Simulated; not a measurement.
`[AlH2][CH2][SiH2][SiH3]` + `B[SiH](O)[SiH3]` → `B[SiH]([SiH3])O[SiH3]` + `[AlH2][CH2][SiH3]`  (cleavage of the Si–Si bond)

Isolated molecules relaxed with PBE0-D4/def2-TZVP; ΔE leaves out vibrations. CBS: MP2 limit from def2 TZ/QZ plus the TZ coupled-cluster correction, frozen cores. Functionals use def2-TZVPP. B3LYP here is the variant with VWN-RPA as its local correlation; programs differ in this. Each species was taken in one conformer, which may not be the lowest.

Q: Is it downhill or uphill in electronic energy at CCSD(T)/CBS, and by how much? (An estimate is asked.)

A: the program gave: Downhill: ΔE = -23.5 kcal/mol.

Q: What do these levels give: PBE-D4, r2SCAN-D4, PBE0-D4, r2SCAN, B3LYP, SCS-MP2/def2-TZVPP, CCSD/def2-TZVPP, CCSD(T)/def2-TZVPP, HF/def2-QZVPP, MP2/def2-QZVPP, SCS-MP2/def2-QZVPP, MP2/CBS(def2)? (An estimate is asked.)

A: the program gave: PBE-D4 -15.6, r2SCAN-D4 -20.7, PBE0-D4 -18.1, r2SCAN -20.8, B3LYP -25.4, SCS-MP2/def2-TZVPP -27.6, CCSD/def2-TZVPP -25.4, CCSD(T)/def2-TZVPP -23.9, HF/def2-QZVPP -35.2, MP2/def2-QZVPP -25.6, SCS-MP2/def2-QZVPP -27.6, MP2/CBS(def2) -25.2 kcal/mol.

Largest T1 diagnostic among the species: 0.014.

The D4 term adds +1.1 kcal/mol with B3LYP and +0.5 kcal/mol with PBE0; it sums over pairs of atoms, weighted by their polarisabilities, and B3LYP, whose exchange is more repulsive, gets the larger term. From PBE to PBE0 (25 % exact exchange), in def2-TZVPP and without D4, ΔE moves by −2.4 kcal/mol.

Wall-clock times of runs on species here (10 to 14 atoms): PBE-D4/def2-TZVPP single point (4 runs), 1.6 to 4.1 s each; r2SCAN-D4/def2-TZVPP single point (4 runs), 2.6 to 6.5 s each; PBE0-D4/def2-TZVP relaxation (4 runs), 10 s to 1.9 min each; CCSD(T)/def2-TZVPP single point (4 runs), 18 s to 11 min each. They ran on 2 to 4 threads of various Arm Neoverse and Intel Xeon processors. The hosts were shared, and the program was a development build.
